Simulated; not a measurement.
Species: Ir II. Configuration: [Xe] 4f14 5d7 6s1. Calculated with a radial shooting solver on a logarithmic mesh with Libxc functionals: scalar-relativistic Kohn-Sham, TASK exchange with Perdew-Wang LDA correlation, spin-polarised, spherical densities, finite nucleus; open shells are filled with parallel spins first (spin-orbit coupling, left out, can overturn this in heavy ions); meta-GGA in the generalised Kohn-Sham scheme; Fermi nuclear charge, rms radius 5.4032 fm.

Local quantities along the radius. ELF = 1/(1 + alpha^2) is the electron localisation function; alpha = (tau - tau_W)/tau_unif compares the Pauli kinetic energy density with that of the uniform gas (summed over spins); s = |grad rho|/(2 (3 pi^2)^(1/3) rho^(4/3)) is the reduced gradient. tau is taken from the large components.

r (bohr),ELF,alpha,s
0.001918,0.999,0.02864,0.6798
0.002621,0.999,0.03431,0.6262
0.003552,0.998,0.04369,0.5985
0.004852,0.996,0.06107,0.5934
0.006629,0.991,0.09549,0.6119
0.008984,0.972,0.1685,0.6526
0.01227,0.892,0.3487,0.7078
0.01663,0.633,0.7606,0.7242
0.02273,0.355,1.349,0.5791
0.03105,0.407,1.208,0.3326
0.04208,0.664,0.7106,0.2921
0.05748,0.729,0.6100,0.4099
0.0779,0.476,1.050,0.4767
0.1064,0.380,1.278,0.2607
0.1454,0.680,0.6855,0.2614
0.1971,0.615,0.7911,0.4784
0.2692,0.274,1.629,0.3208
0.3648,0.631,0.7651,0.1871
0.4984,0.671,0.6997,0.4365
0.6809,0.361,1.331,0.5816
0.9229,0.462,1.079,0.4333
1.261,0.624,0.7761,0.5770
1.709,0.467,1.069,0.8165
2.334,0.350,1.364,1.115
3.189,0.265,1.666,1.927
4.322,0.081,3.379,4.412
5.905,0.005,14.38,13.55
8.002,0.000,137.9,59.98

On this mesh the ELF has minima near r = 0.026, 0.091, 0.27, 0.79 bohr, which separate the shells, and maxima near 0.049 (0.73), 0.17 (0.72), 0.43 (0.72), 1.3 (0.62).

Run time: the run behind this took 0.43 s (wall time) on one thread (processor not recorded).
